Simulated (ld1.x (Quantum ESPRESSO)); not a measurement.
# Pseudopotential generation for Ac: TM semilocal, PBE, scalar-relativistic.

Input for ld1.x (Quantum ESPRESSO) 7.5:

```
&input
   title='Ac', zed=89., rel=1, dft='PBE', iswitch=3,
   config='[Rn] 5f-2 6d1 7s2 7p0',
   nld=4, rlderiv=3.90, eminld=-3.0, emaxld=5.0, deld=0.02
 /
 &inputp
   pseudotype=1, tm=.true., lloc=1,
   nlcc=.true., new_core_ps=.true., rcore=1.85,
   file_pseudopw='Ac.pp', file_wfcaegen='ae.wfc', file_wfcncgen='nc.wfc'
 /
4
7S  1  0   2.00   0.00  3.60  3.60  0.0
6D  3  2   1.00   0.00  3.05  3.05  0.0
5F  4  3  -2.00   0.05  2.95  2.95  0.0
6P  2  1   6.00   0.00  3.00  3.00  0.0
 &test
   configts(1)='6p6 6d1 7s2 7p0'
 /
```

Command:

```bash
ld1.x < Ac.in > Ac.out
```

Output (shortened: banner, matrices, multipoles, cross overlaps and the repeated all-electron block are left out):

```
Program LD1 v.7.5
     --------------------------- All-electron run ----------------------------

     Ac
     scalar relativistic calculation

     atomic number is 89.00
     dft =PBE   lsd =0 sic =0 latt =0  beta=0.20 tr2=1.0E-14
     Exchange-correlation= PBE
                           (   1   4   3   4   0   0   0)
     mesh =1289 r(mesh) = 100.62127 a.u. xmin = -7.00 dx = 0.01250
     1 Ry =  13.60569312 eV, c = 137.03599908

     n l     nl                  e(Ry)          e(Ha)          e(eV)
     1 0     1S 1( 2.00)     -7873.5173     -3936.7586   -107124.6601
     2 0     2S 1( 2.00)     -1453.4931      -726.7466    -19775.7817
     2 1     2P 1( 6.00)     -1219.9261      -609.9631    -16597.9405
     3 0     3S 1( 2.00)      -362.4540      -181.2270     -4931.4373
     3 1     3P 1( 6.00)      -297.0770      -148.5385     -4041.9378
     4 0     4S 1( 2.00)       -90.0625       -45.0313     -1225.3629
     4 1     4P 1( 6.00)       -68.6904       -34.3452      -934.5801
     3 2     3D 1(10.00)      -237.6221      -118.8111     -3233.0140
     5 0     5S 1( 2.00)       -19.3143        -9.6571      -262.7838
     5 1     5P 1( 6.00)       -12.8720        -6.4360      -175.1327
     4 2     4D 1(10.00)       -46.2487       -23.1244      -629.2460
     6 0     6S 1( 2.00)        -2.9832        -1.4916       -40.5879
     5 2     5D 1(10.00)        -5.8894        -2.9447       -80.1288
     4 3     4F 1(14.00)       -22.1056       -11.0528      -300.7615
     6 1     6P 1( 6.00)        -1.4789        -0.7394       -20.1211
     6 2     6D 1( 1.00)        -0.1655        -0.0828        -2.2521
     7 0     7S 1( 2.00)        -0.2899        -0.1450        -3.9448
     7 1     7P 1( 0.00)        -0.0870        -0.0435        -1.1843

     final scf error:  8.0E-15 reached in  30 iterations

     Etot =  -51407.762214 Ry,  -25703.881107 Ha, -699438.236826 eV

     Ekin =   59735.427838 Ry,   29867.713919 Ha,  812741.899737 eV
     Encl = -129524.662602 Ry,  -64762.331301 Ha,-1762272.811219 eV
     Eh   =   19271.067127 Ry,    9635.533563 Ha,  262196.225477 eV
     Exc  =    -889.594577 Ry,    -444.797289 Ha,  -12103.550820 eV

     normalization and overlap integrals

     s(1S/1S) =  1.000000  <r> =   0.0143  <r2> =    0.0003  r(max) =   0.0086
     s(2S/2S) =  1.000000  <r> =   0.0602  <r2> =    0.0043  r(max) =   0.0510
     s(2P/2P) =  1.000000  <r> =   0.0556  <r2> =    0.0038  r(max) =   0.0428
     s(3S/3S) =  1.000000  <r> =   0.1552  <r2> =    0.0276  r(max) =   0.1439
     s(3P/3P) =  1.000000  <r> =   0.1588  <r2> =    0.0293  r(max) =   0.1457
     s(4S/4S) =  1.000000  <r> =   0.3376  <r2> =    0.1286  r(max) =   0.3203
     s(4P/4P) =  1.000000  <r> =   0.3625  <r2> =    0.1492  r(max) =   0.3409
     s(3D/3D) =  1.000000  <r> =   0.1442  <r2> =    0.0243  r(max) =   0.1193
     s(5S/5S) =  1.000000  <r> =   0.7140  <r2> =    0.5696  r(max) =   0.6780
     s(5P/5P) =  1.000000  <r> =   0.8047  <r2> =    0.7266  r(max) =   0.7493
     s(4D/4D) =  1.000000  <r> =   0.3773  <r2> =    0.1639  r(max) =   0.3452
     s(6S/6S) =  1.000000  <r> =   1.5994  <r2> =    2.8576  r(max) =   1.4533
     s(5D/5D) =  1.000000  <r> =   0.9607  <r2> =    1.0495  r(max) =   0.8597
     s(4F/4F) =  1.000000  <r> =   0.3787  <r2> =    0.1688  r(max) =   0.3009
     s(6P/6P) =  1.000000  <r> =   1.9756  <r2> =    4.3956  r(max) =   1.7531
     s(6D/6D) =  1.000000  <r> =   3.5567  <r2> =   15.1206  r(max) =   2.6482
     s(7S/7S) =  1.000000  <r> =   4.3386  <r2> =   21.2421  r(max) =   3.7579
     s(7P/7P) =  1.000000  <r> =   6.3304  <r2> =   45.8454  r(max) =   5.2011

     ------------------------ End of All-electron run ------------------------

     --------------------- Generating NC pseudopotential ---------------------

      Generating local pot.: lloc=1, matching radius rcloc =   3.0000

      Computing core charge for nlcc:

       r > 1.87 : true rho core
      Core charge pseudized with two Bessel functions
      Integrated core pseudo-charge :   9.51

      Wfc   7S  rcut= 3.620  Using Troullier-Martins method

      Wfc   6D  rcut= 3.038  Using Troullier-Martins method

      Wfc   5F  rcut= 2.963  Using Troullier-Martins method

     ------------------- End of pseudopotential generation -------------------

     Computing logarithmic derivative in   3.87728

       Warning: n=3, l=1 expected 1 nodes, found 0
       Setting wfc to zero for this iteration
       (This warning will only be printed once per wavefunction)

     Computing logarithmic derivative in   3.87728
     Computing the partial wave expansion
     R is outside the sphere for l=    0 j= 0.00
       no projector for channel:   1
     R is outside the sphere for l=    2 j= 0.00
     R is outside the sphere for l=    3 j= 0.00

     ---------------------- Testing the pseudopotential ----------------------

     Ac
     scalar relativistic calculation

     atomic number is 89.00   valence charge is  9.00
     dft =PBE   lsd =0 sic =0 latt =0  beta=0.20 tr2=1.0E-14
     mesh =1289 r(mesh) = 100.62127 xmin = -7.00 dx = 0.01250

     n l     nl             e AE (Ry)        e PS (Ry)    De AE-PS (Ry)
     2 1     6P   1( 6.00)       -1.47887       -1.47887        0.00000
     3 2     6D   1( 1.00)       -0.16552       -0.16552       -0.00000
     1 0     7S   1( 2.00)       -0.28994       -0.28994        0.00000
     3 1     7P   1( 0.00)       -0.08705       -0.08705        0.00000

     eps = 8.6E-15  iter = 30

     Etot =  -51407.762214 Ry,  -25703.881107 Ha, -699438.236826 eV
     Etotps =   -49.408383 Ry,     -24.704191 Ha,    -672.235293 eV

     Ekin =      10.120570 Ry,       5.060285 Ha,     137.697375 eV
     Encl =     -68.577683 Ry,     -34.288841 Ha,    -933.046909 eV
     Ehrt =      28.304398 Ry,      14.152199 Ha,     385.100957 eV
     Ecxc =     -19.917755 Ry,      -9.958877 Ha,    -270.994860 eV
     (Ecc =     -12.537654 Ry,      -6.268827 Ha,    -170.583469 eV)
     Epseu=       0.662086 Ry,       0.331043 Ha,       9.008145 eV

     ---------------------- End of pseudopotential test ----------------------
```

Generation and configuration tests took about 2.6 s on one core of a shared server CPU.
